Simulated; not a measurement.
Reactions of C$_{2}$H$_{7}$Al, SMILES `C[CH2][AlH2]`.

Gas-phase electronic energies from the program, PBE0-D4/def2-TZVP geometries. CBS: MP2 limit from def2 TZ/QZ plus the TZ coupled-cluster correction, frozen cores. This one scheme is used for every species. DFT in def2-TZVPP. B3LYP here is the variant with VWN-RPA as its local correlation; programs differ in this. Elements past krypton have def2 core potentials. For Ge, In outer-core shells are correlated without core-valence functions, which leaves a few kJ/mol of doubt a bond. Scalar relativity is left out up to krypton. Each species was taken in one conformer, which may not be the lowest.

```tsv
reaction	B3LYP-D4 (eV)	PBE0-D4 (eV)	MP2/CBS(def2) (eV)	CCSD(T)/CBS(def2) (eV)
`C[CH2][AlH2]` + `C=N[SiH2]N` → `C=[N][AlH][CH2]C` + `N[SiH3]`	-0.38	-0.35	-0.33	-0.33
`C[CH2][AlH2]` + `[OH][In]([F])[F]` → `CC[O][In]([F])[F]` + `[AlH3]`	0.67	0.73	0.79	0.71
`C[CH2][AlH2]` + `N[SiH]([SiH3])O[SiH3]` → `[AlH2][SiH]([SiH3])O[SiH3]` + `CCN`	1.27	1.16	1.44	1.30
`C[CH2][AlH2]` + `N[SiH2][GeH3]` → `[AlH2][NH][SiH2][GeH3]` + ethane	-1.34	-1.27	-1.36	-1.34
```

Largest T1 diagnostic: 0.018, for `[OH][In]([F])[F]`.

Wall times of runs on species here: PBE0-D4/def2-TZVP vibrational analysis (12 runs), 6 s to 3.6 min each. They ran on 2 to 4 threads of various Arm Neoverse and Intel Xeon processors (where recorded). Some shared hosts; development build.
